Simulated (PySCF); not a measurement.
Ga(Cl)2(OH)(NH3) (Cl2GaH4NO), SMILES N.[OH][Ga]([Cl])[Cl] (of its parts, which are bonded in the computed structure), neutral, multiplicity 1. Atoms are numbered in the order given.

```xyz
9

Ga    -0.1770    -0.1665     0.0000
Cl     0.0497     0.9761     1.8480
Cl     0.0497     0.9761    -1.8480
O     -1.2767    -1.5963     0.0000
H     -2.2192    -1.3906     0.0000
N      1.5396    -1.3239     0.0000
H      1.2387    -2.3025     0.0000
H      2.1061    -1.1478    -0.8328
H      2.1061    -1.1478     0.8328
```
Charge 0, spin multiplicity 1.

Geometry: B3LYP-D3(BJ)/def2-SVP. The structure was generated by enumeration; whether it is a known compound was not checked. One conformer was computed; it need not be the lowest.

Calculation: B3LYP-D3(BJ)/def2-SVP in PySCF.

Frequencies are harmonic and unscaled.

```csv
mode,ν (cm⁻¹),IR (km/mol),Raman (Å⁴/amu),depolarisation,moving atoms (share of kinetic energy)
1,104,0.0,1.3,0.75,"N 41 %, H 28 %, Cl 24 %"
2,117,10.3,1.0,0.75,"Cl 38 %, N 29 %, H 16 %, O 9 %"
3,130,0.8,1.9,0.73,"Cl 56 %, Ga 27 %"
4,148,0.9,0.4,0.75,H 88 %
5,159,10.8,2.0,0.75,"H 60 %, O 20 %, Cl 9 %, Ga 9 %"
6,181,37.4,1.1,0.58,"O 38 %, Ga 29 %, Cl 16 %, H 11 %"
7,216,120.9,0.4,0.75,"O 46 %, H 45 %"
8,373,17.7,9.4,0.09,"Cl 81 %, Ga 15 %"
9,405,7.9,2.1,0.05,"N 65 %, Ga 18 %, H 17 %"
10,414,81.1,2.3,0.75,"Cl 60 %, Ga 38 %"
11,654,2.1,1.3,0.49,"H 67 %, O 17 %, N 15 %"
12,655,49.0,1.0,0.75,"H 81 %, N 16 %"
13,689,128.5,5.6,0.11,"O 63 %, Ga 20 %, H 14 %"
14,808,93.0,1.2,0.75,H 91 %
15,1191,218.4,0.1,0.28,"H 82 %, N 18 %"
16,1609,23.4,6.9,0.74,H 95 %
17,1613,24.4,6.5,0.75,H 95 %
18,3448,24.6,86.2,0.00,H 98 %
19,3573,66.1,36.1,0.75,"H 92 %, N 8 %"
20,3582,58.0,36.1,0.75,"H 92 %, N 8 %"
21,3868,61.8,110.1,0.27,H 94 %
```
